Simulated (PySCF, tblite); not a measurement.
Isomers of C5H7NSSi. Computed with GFN2-xTB (tblite): harmonic, unscaled wavenumbers at the GFN2-xTB geometry, gas phase. Errors from tens to a few hundred cm⁻¹ against measured bands are possible. Modes of hydrogen on silicon and sulfur can be 10 to 20 % off. One conformer each.

Electronic energies: PBE0/pcSseg-1 single points on the GFN2-xTB geometries (PySCF, gas phase).

```
                     SMILES  electronic energy, lowest = 0 (kJ/mol)
            CS[SiH2]CC#CC#N                                   212.4
         CC(=C=S)C[SiH2]C#N                                   203.6
      N#CC[C@H]1[SiH2]C=CS1                                   150.0
            S[SiH2]c1ccccn1                                     0.0
[H]/N=C\C#C[C@@H]1CS[SiH2]1                                   272.8
         N#C[Si@@H]1C=CCCS1                                    38.4
```

How do GFN2-xTB zero-point energies change the relative energies?

```csv
SMILES,ZPE (kJ/mol),of it from modes above 1550 cm⁻¹,electronic (kJ/mol),"with ZPE, lowest = 0 (kJ/mol)",lowest mode (cm⁻¹),rings
S[SiH2]c1ccccn1,266.4,134.0,0.0,0.0,37,1
N#C[Si@@H]1C=CCCS1,278.6,145.3,38.4,50.6,36,1
N#CC[C@H]1[SiH2]C=CS1,268.8,140.9,150.0,152.3,45,1
CC(=C=S)C[SiH2]C#N,263.9,142.3,203.6,201.1,23,0
CS[SiH2]CC#CC#N,261.8,145.3,212.4,207.8,29,0
[H]/N=C\C#C[C@@H]1CS[SiH2]1,268.5,143.0,272.8,275.0,35,1
```

The zero-point energies span 16.8 kJ/mol, from `CS[SiH2]CC#CC#N` to `N#C[Si@@H]1C=CCCS1`. The order is unchanged.

And how do the electronic energies of GFN2-xTB itself compare?

`S[SiH2]c1ccccn1` 0.0; `N#C[Si@@H]1C=CCCS1` 174.7; `N#CC[C@H]1[SiH2]C=CS1` 210.2; `CC(=C=S)C[SiH2]C#N` 299.3; `CS[SiH2]CC#CC#N` 238.7; `[H]/N=C\C#C[C@@H]1CS[SiH2]1` 242.9 kJ/mol, lowest = 0. Against the energies above, taken from the same isomer `S[SiH2]c1ccccn1`, the largest difference is 136.3 kJ/mol.

What do entropy and thermal enthalpy add at 298.15 K and 1 bar (rigid rotor, harmonic oscillator, one conformer each)?

```csv
SMILES,point group,symmetry number,S (J/(mol K)),H − H(0) (kJ/mol),ZPE + H − H(0) − TS (kJ/mol)
S[SiH2]c1ccccn1,Cs,1,389.7,25.50,175.7
N#C[Si@@H]1C=CCCS1,C1,1,398.9,26.67,186.4
N#CC[C@H]1[SiH2]C=CS1,C1,1,395.8,26.33,177.1
CS[SiH2]CC#CC#N,Cs,1,451.5,32.17,159.3
[H]/N=C\C#C[C@@H]1CS[SiH2]1,C1,1,420.8,28.43,171.5
```

Not tabulated: `CC(=C=S)C[SiH2]C#N` (lowest mode only 23 cm⁻¹).

Wall-clock times with 15 atoms in the input: PBE0/pcSseg-1 NMR shielding in PySCF (6 runs), 31 to 67 s each. They ran on one thread of Arm Neoverse N1 or Arm Neoverse V1. The hosts were shared with other jobs, which can slow a run.
